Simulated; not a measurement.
## Molecular dynamics of LiY16

Input:

```yaml
accuracy: low
crystal:
  lattice:
    - [-3.65, -6.321985, 0.0]
    - [5.475, -3.160993, 0.0]
    - [0.0, 0.0, 11.4683]
  atoms:
    - { symbol: "Y", position: [0.75027152, 0.49939381, -0.01733239] }
    - { symbol: "Y", position: [0.50014139, 0.3304376, 0.2407284] }
    - { symbol: "Y", position: [0.74688726, 0.50253123, 0.50007876] }
    - { symbol: "Y", position: [0.50025037, 0.25615939, 0.74349845] }
    - { symbol: "Y", position: [0.50017894, -0.01094463, -0.0042212] }
    - { symbol: "Y", position: [0.25174243, 0.82780327, 0.24382445] }
    - { symbol: "Y", position: [0.50012193, -0.00513839, 0.49013845] }
    - { symbol: "Y", position: [0.20663334, 0.86685516, 0.75127126] }
    - { symbol: "Y", position: [0.24996543, 0.49944352, -0.01738713] }
    - { symbol: "Y", position: [0.00012268, 0.33507179, 0.245064] }
    - { symbol: "Y", position: [0.25324214, 0.50240738, 0.50004166] }
    - { symbol: "Y", position: [0.00013636, 0.34973221, 0.73879565] }
    - { symbol: "Y", position: [0.0001181, 0.01341806, 0.00415374] }
    - { symbol: "Y", position: [0.74850783, 0.82787278, 0.24385083] }
    - { symbol: "Y", position: [0.00017005, 0.00696239, 0.48962391] }
    - { symbol: "Y", position: [0.79357661, 0.86686681, 0.75126458] }
    - { symbol: Li, position: [0.50011381, 0.65929651, 0.72288018] }
basis:
  ecutwfc: 420.0
kpoints:
  mp_grid: { grid: [2, 2, 1] }
hamiltonian:
  xc: pbe
scf:
  occupations: { method: fermi_dirac, width: 0.15 }
  lower_state_search: "off"
md:
  timestep: 1
  n_steps: 300
  ensemble: nvt_langevin
  temperature: 600.0
  initial_velocities: maxwell_boltzmann
  seed: 233934
  friction: 0.05
```

Command:

```bash
$ dft run input.yaml --threads 2 --pin off --max-ram 5120MiB --backend cpu --events-out ev --progress --plain --runs-dir out
```

It starts from a relaxed structure.

Output, in part (step lines):

```
md step     0: t =     0.00 fs  T =   564.7 K  F+E_penalty+E_count = -61782.75551772 eV  E_kin = 1.240896 eV  (9 SCF iters)
md step     1: t =     1.00 fs  T =   622.9 K  F+E_penalty+E_count = -61782.75554238 eV  E_kin = 1.368679 eV  (7 SCF iters)
md step     2: t =     2.00 fs  T =   602.2 K  F+E_penalty+E_count = -61782.75432238 eV  E_kin = 1.323268 eV  (7 SCF iters)
md step     3: t =     3.00 fs  T =   571.5 K  F+E_penalty+E_count = -61782.75166698 eV  E_kin = 1.255921 eV  (7 SCF iters)
md step     4: t =     4.00 fs  T =   582.8 K  F+E_penalty+E_count = -61782.74765219 eV  E_kin = 1.280683 eV  (7 SCF iters)
md step     5: t =     5.00 fs  T =   674.5 K  F+E_penalty+E_count = -61782.74243432 eV  E_kin = 1.482075 eV  (5 SCF iters)
md step     6: t =     6.00 fs  T =   595.5 K  F+E_penalty+E_count = -61782.73608988 eV  E_kin = 1.308667 eV  (5 SCF iters)
md step     7: t =     7.00 fs  T =   575.5 K  F+E_penalty+E_count = -61782.72894176 eV  E_kin = 1.264512 eV  (5 SCF iters)
[... lines left out ...]
md step   299: t =   299.00 fs  T =   549.7 K  F+E_penalty+E_count = -61781.49092041 eV  E_kin = 1.207992 eV  (6 SCF iters)
md step   300: t =   300.00 fs  T =   544.1 K  F+E_penalty+E_count = -61781.48807408 eV  E_kin = 1.195560 eV  (7 SCF iters)
```

The steps, from the saved trajectory:

```csv
time (fs),T (K),potential energy less start (eV)
0,565,0.000
10,567,0.053
20,769,0.212
30,531,0.430
40,392,0.537
50,564,0.534
60,508,0.552
70,587,0.594
80,402,0.633
90,639,0.660
100,465,0.659
110,557,0.628
120,454,0.654
130,517,0.617
140,607,0.519
150,380,0.549
160,489,0.576
170,498,0.737
180,508,0.919
190,548,0.969
200,532,0.998
210,408,0.960
220,480,1.031
230,491,1.172
240,574,1.218
250,695,1.172
260,687,1.195
270,480,1.253
280,555,1.276
290,694,1.281
300,544,1.267
```

The run went to its last step. A run of 0.3 ps of so small a system gives no equilibrium averages. Limits of this set-up: coarse k mesh, a small cell, in which the defect meets its images, low accuracy level.

Mean squared displacements from the first frame to the last, about the centre of mass: Y 0.07 Å², Li 0.07 Å².

Last frame:

```xyz
17
Lattice="-3.6500 -6.3220 0.0000 5.4750 -3.1610 0.0000 0.0000 0.0000 11.4683" Properties=species:S:1:pos:R:3
Y -0.355 -6.360 -0.280
Y 0.148 -4.227 2.884
Y 0.194 -6.460 5.614
Y -0.330 -3.798 8.930
Y -1.882 -3.153 -0.033
Y 3.551 -4.183 3.035
Y -1.641 -3.164 5.863
Y 4.202 -3.967 8.563
Y 1.795 -3.143 -0.253
Y 2.044 -1.011 2.845
Y 1.981 -3.275 5.763
Y 2.081 -0.926 8.228
Y -0.334 -0.077 0.202
Y 1.952 -7.400 2.821
Y 0.131 -0.185 5.747
Y 1.818 -7.554 8.653
Li 1.724 -4.995 8.299
```

Time of the run: 17 min on 2 threads of Intel(R) Xeon(R) Platinum 8488C (Sapphire Rapids), on a shared host, peak memory 1.2 GiB.
